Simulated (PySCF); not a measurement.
Finite-field polarisability of Co⁺ (cobalt, charge +1)

[Ar] 3d8, high-spin 3F determinant. Calculation: PySCF 2.14, in aug-cc-pwCVTZ-DK with one added diffuse shell each of s, p, d, f, g type (11s10p8d5f4g, 152 functions); scalar relativity by spin-free X2C-1e. Frozen: [Ar]. Energy changes in a uniform field (μhartree):

| axis | F (au) | HF | MP2 | CCSD | CCSD(T) |
| --- | --- | --- | --- | --- | --- |
| x | 0.0054 | -100.536 | -134.772 | -124.254 | -133.415 |
| x | 0.0108 | -402.394 | -539.613 | -497.460 | -534.232 |
| y | 0.0054 | -100.536 | -134.772 | -124.254 | -133.415 |
| y | 0.0108 | -402.394 | -539.613 | -497.460 | -534.232 |
| z | 0.0054 | -100.536 | -134.772 | -124.254 | -133.416 |
| z | 0.0108 | -402.394 | -539.613 | -497.460 | -534.232 |

Q: Derive α along x at CCSD(T) from the two fields.

A: With ΔE = −αF²/2 − γF⁴/24, α = −(16 ΔE(F) − ΔE(2F))/(6F²) = 9.147 bohr³.

Q: And the mean polarisability at each level?

A: HF 6.894, MP2 9.241, CCSD 8.520, CCSD(T) 9.147 bohr³.
